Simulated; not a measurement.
Reactions of `[AlH2][SiH2]S`.

Isolated molecules relaxed with PBE0-D4/def2-TZVP; ΔE leaves out vibrations. CCSD(T)/CBS adds triple-zeta CCSD(T) − MP2 to the extrapolated MP2 energy (def2 sets, frozen cores). This one scheme is used for every species. Functionals use def2-TZVPP. For Ge outer-core shells are correlated without core-valence functions, which leaves a few kJ/mol of doubt a bond. Scalar relativity is left out up to krypton. One conformer a species, not always the lowest.

```csv
reaction,CCSD(T)/CBS(def2) (eV)
`[AlH2][SiH2]S` + `BC` → `CB[SiH2][AlH2]` + H₂S,?
`[AlH2][SiH2]S` + `COC(OC)OC` → `C[O][AlH][SiH2]S` + `COCOC`,-1.72
`[AlH2][SiH2]S` + H₂O → `O[SiH2][AlH2]` + H₂S,-0.15
`[AlH2][SiH2]S` + `C[S][GeH3]` → `CS[SiH2]S` + `[AlH2][GeH3]`,-0.50
`[AlH2][SiH2]S` + `C[SiH2]F` → `C[SiH](F)[SiH2]S` + `[AlH3]`,0.16
`[AlH2][SiH2]S` + `F[SiH](S)[GeH3]` → `F[SiH]([AlH2])[GeH3]` + `S[SiH2]S`,0.15
`[AlH2][SiH2]S` + `BO` → `BO[SiH2]S` + `[AlH3]`,-0.89
`[AlH2][SiH2]S` + `[AlH2][CH2][SiH3]` → `[AlH2][CH2][AlH2]` + `[SiH3][SiH2]S`,?
`[AlH2][SiH2]S` + `CB[SiH3]` → `CB[SiH2][SiH2][AlH2]` + H₂S,?
`[AlH2][SiH2]S` + `C=C(N)[SiH3]` → `C=C([SiH3])[NH][AlH2]` + `[SiH3]S`,-1.03
```

(1) Fill in the missing values. (Best estimate.)

Largest T1 diagnostic: 0.014, for `CB[SiH2][AlH2]`.

Results:

(1) Computed: `[AlH2][SiH2]S` + `BC` → `CB[SiH2][AlH2]` + H₂S: +0.60 eV; `[AlH2][SiH2]S` + `[AlH2][CH2][SiH3]` → `[AlH2][CH2][AlH2]` + `[SiH3][SiH2]S`: -0.15 eV; `[AlH2][SiH2]S` + `CB[SiH3]` → `CB[SiH2][SiH2][AlH2]` + H₂S: +0.31 eV.

Wall-clock times of runs on species here (3 to 17 atoms): PBE0-D4/def2-TZVPP single point (28 runs), 0.2 to 6 s each on 2 to 4 threads, plus one NVIDIA H100 GPU for one of the runs; PBE0-D4/def2-TZVP vibrational analysis (24 runs), 0.8 s to 5.3 min each on 2 to 4 threads. They ran on various AMD EPYC, Arm Neoverse and Intel Xeon processors (where recorded). Some hosts and some GPUs were shared with other jobs. The program was a development build.
